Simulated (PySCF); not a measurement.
## Finite-field polarisability of C⁻ (carbon, charge -1)

[He] 2s2 2p3, high-spin 4S determinant. Calculation: PySCF 2.14, in aug-cc-pVDZ (4s3p2d, 23 functions); the non-relativistic Hamiltonian (point nucleus). Frozen: 1s2. Energy changes in a uniform field (μhartree):

```tsv
axis	F (au)	HF	MP2	CCSD	CCSD(T)
x	0.0025	-97.540	-105.096	-107.062	-109.287
x	0.005	-390.966	-421.017	-428.976	-437.832
```

**Question.** Derive α along x at CCSD(T) from the two fields.

**Answer.** With ΔE = −αF²/2 − γF⁴/24, α = −(16 ΔE(F) − ΔE(2F))/(6F²) = 34.95 bohr³.

**Question.** And the mean polarisability at each level?

**Answer.** HF 31.19, MP2 33.61, CCSD 34.24, CCSD(T) 34.95 bohr³.

The polarisability of an anion needs two sets of diffuse s and p functions; this basis lacks them, so these values show the method and not the converged property.

A double-zeta set is small for polarisabilities.
